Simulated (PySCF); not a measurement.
# How methods differ on the ionisation energy of Ac(54+)

Ac(54+) [Ar] 3d10 4s2 4p5 [4p1/2^2 4p3/2^3, M_J = 3/2] → Ac(55+) [Ar] 3d10 4s2 4p4 [4p1/2^2 4p3/2^2, M_J = 2], as a difference of total energies. Computed with PySCF 2.14 in an uncontracted even-tempered set (16 s from 8.6 bohr⁻², ratio 2.8; 14 p from 11 bohr⁻², ratio 2.8; 8 d from 20 bohr⁻², ratio 2.8; 4 f from 50 bohr⁻², ratio 3), with the two-component X2C-1e Hamiltonian. Correlated levels: [Ne] frozen; the 78 highest virtual spinors dropped. "Screened" scales the spin-orbit matrix elements by Boettger's factors to mimic the two-electron term; Breit and QED terms are absent.

```csv
method,ionisation energy (eV)
GHF (spin-free),3393.3
GMP2 (spin-free),3394.7
GHF (screened spin-orbit),3324.8
GMP2 (screened spin-orbit),3326.2
```

Breit and QED terms and the two-electron picture change are absent.

The spin-free rows relax to the high-spin LS determinant and lack the spin-orbit shift.

The labels give the starting determinants; with spin-orbit coupling the two ends relaxed to ⟨J²⟩ = 3.75, ⟨L²⟩ = 2.16, ⟨S²⟩ = 0.91 and ⟨J²⟩ = 6.00, ⟨L²⟩ = 3.41, ⟨S²⟩ = 1.50.

For comparison: 3334 ± 5 eV (theoretical estimate listed by NIST; NIST Atomic Spectra Database, ionization energies).
